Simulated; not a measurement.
Calculated with an electronic-structure code (gas phase, PBE0-D4/def2-TZVP geometries, no zero-point term in ΔE). CCSD(T)/CBS is the MP2 limit (def2-TZVPP, def2-QZVPP) plus CCSD(T) − MP2 in def2-TZVPP, frozen cores. This one scheme is used for every species. DFT in def2-TZVPP. Triplets are unrestricted, without spin–orbit coupling. Each species was taken in one conformer, which may not be the lowest.

`CO[Si](O)(O)O` → `[CH2]` (triplet) + `O[Si](O)(O)O`  (formal loss of a carbene)

```tsv
level	ΔE (kJ/mol)
PBE-QIDH	364.4
PBE0	363.3
```

What does CCSD(T)/CBS give? (An estimate is asked.)

The calculation gave: +369.9 kJ/mol. The listed levels differ from it by -5.5, -6.6 kJ/mol.

Largest T1 diagnostic among the species: 0.011.

From BLYP to BHLYP (50 % exact exchange), in def2-TZVPP and without D4, ΔE moves by −8.3 kJ/mol. At CCSD(T), def2-SVP lies −7.6 kJ/mol from the extrapolated value and def2-TZVPP −9.8 kJ/mol. Leaving LDA and LC-ωPBE aside and taking each functional with its dispersion term where it has one, the values, not all of them listed here, spread over 41.8 kJ/mol, from r2SCAN0-D4 to ωB97X-V. LDA lies +68.7 kJ/mol from PBE without D4.

CCSD(T)/CBS has its own doubt, a few kJ/mol and more with outer-core shells, so smaller differences from it don't rank the levels.

Wall-clock times of runs on species here (3 to 12 atoms): LC-wPBE/def2-TZVPP single point (3 runs), 0.55 to 4.5 s each; PBE0-D4/def2-TZVP vibrational analysis (3 runs), 1.9 s to 4.1 min each. They ran on 2 to 4 threads of AMD EPYC 7R13 or Arm Neoverse V2 (where recorded). Some hosts were shared with other jobs. The program was a development build.
